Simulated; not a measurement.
Results of a calculation; reference values are marked as such.
Species: the molybdenum ion Mo3+. Configuration: [Kr] 4d3. Code: a radial shooting solver on a logarithmic mesh with Libxc functionals. Model: scalar-relativistic Kohn-Sham, OLYP, spin-unpolarised, spherical densities, finite nucleus; Fermi nuclear charge, rms radius 4.4091 fm.

Normalised radial functions P(r) = r R(r), r in bohr:

```
   r/bohr * 3p, o 3d, + 4p (the largest magnitude, 1.62, reaches the edge; | marks zero, & curves that meet)
 0.001377                             &
 0.001836                             &
 0.002449                             &
 0.003266                             &
 0.004322                             &
 0.005764                             &
 0.007688                             &*
  0.01025                             o&
  0.01368                             o+*
  0.01824                             o+ *
  0.02433                             o +  *
  0.03245                             |o +    *
  0.04293                             |o  +      *
  0.05726                             |  o +        *
  0.07637                             |    o+        *
   0.1019                             |    +  o     *
   0.1359                             | +     *    o
   0.1812                         * + |                  o
   0.2417            *         +      |                       o
   0.3223   *                +        |                         o
   0.4265  *                    +     |                       o
   0.5688         *                   |  +              o
   0.7587                   *         |         o +
    1.012                          *  |   o            +
     1.35                            *|o             +
      1.8                             &        +
    2.401                             &   +
    3.202                             &+
    4.237                             &
    5.651                             &
    7.537                             &
    10.05                             &
```

3p: eigenvalue -413.13 eV, 1 radial node at r = 0.166 bohr, <r> = 0.430 bohr, 90 % of the charge inside 0.650 bohr. 3d: eigenvalue -255.07 eV, 0 radial nodes, <r> = 0.414 bohr, 90 % of the charge inside 0.662 bohr. 4p: eigenvalue -70.230 eV, 2 radial nodes at r = 0.160, 0.523 bohr, <r> = 1.21 bohr, 90 % of the charge inside 1.78 bohr.

The calculation behind this took 0.14 s of wall time on one thread (processor not recorded).
